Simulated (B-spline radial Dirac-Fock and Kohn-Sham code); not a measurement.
**The N6-O45O45 Auger spectrum of Ac⁴⁺**

System: Ac⁴⁺ in the configuration [Xe] 4f14 5d10 6s2 6p5.

Input file task.json (cfg lists n, l and occupation; rrms is the nuclear radius in fm):

```json
{"items": [{
  "Z": 89,
  "q": 4,
  "cfg": [[1, 0, 2], [2, 0, 2], [2, 1, 6], [3, 0, 2], [3, 1, 6], [3, 2, 10], [4, 0, 2], [4, 1, 6], [4, 2, 10], [4, 3, 14], [5, 0, 2], [5, 1, 6], [5, 2, 10], [6, 0, 2], [6, 1, 5]],
  "A": 227,
  "rrms": 5.6697,
  "do": ["binding", "quiet", "double"]
}]}
```

Launch: `python xray_run.py task.json out`

Level of theory: Dirac-Fock (average of configuration) total-energy differences with a finite nucleus, the Breit interaction including its frequency dependence, and self-energy and vacuum-polarisation corrections; a radial finite-basis atomic code. The two-hole levels come from diagonalising the Coulomb interaction among the jj configurations; intensities are independent-particle Coulomb rates. Kinetic energies are from the vacuum level. Correlation and solid-state effects are left out. Open outer shells are spectators and are not coupled to the holes.

| kinetic energy (eV) | J | leading jj holes (weight) | leading LS term (weight) |
| --- | --- | --- | --- |
| 80.47 | 0 | O4O4 (0.94) | ¹S0 (0.65) |
| 85.62 | 2 | O4O4 (0.97) | ³F2 (0.49) |
| 89.90 | 4 | O4O5 (0.97) | ¹G4 (0.91) |
| 90.39 | 1 | O4O5 (1.00) | ³P1 (1.00) |
| 91.29 | 2 | O4O5 (0.96) | ³P2 (0.51) |
| 93.05 | 3 | O4O5 (1.00) | ³F3 (1.00) |
| 93.77 | 0 | O5O5 (0.94) | ³P0 (0.65) |
| 97.21 | 2 | O5O5 (0.99) | ¹D2 (0.49) |
| 98.98 | 4 | O5O5 (0.97) | ³F4 (0.91) |

The intensity is shared as follows: 89.90 eV 29.9 %, 85.62 eV 23.3 %, 80.47 eV 18.4 %, 91.29 eV 9.3 %, 90.39 eV 7.5 %, 93.05 eV 7.4 %, 97.21 eV 2.5 %, 98.98 eV 1.4 %, 93.77 eV 0.3 %.

The strongest line, by its leading LS label ¹G4, lies at 89.90 eV. The mean weight of the leading component is 0.97 in jj and 0.74 in LS coupling, so jj labels describe these levels better.

Run: 98 s of CPU time on 1 thread of Neoverse-N1 (shared host), peak memory 0.65 GiB.

Values without a named source are computed, but for edge energies of neutral atoms, which are taken from tables.
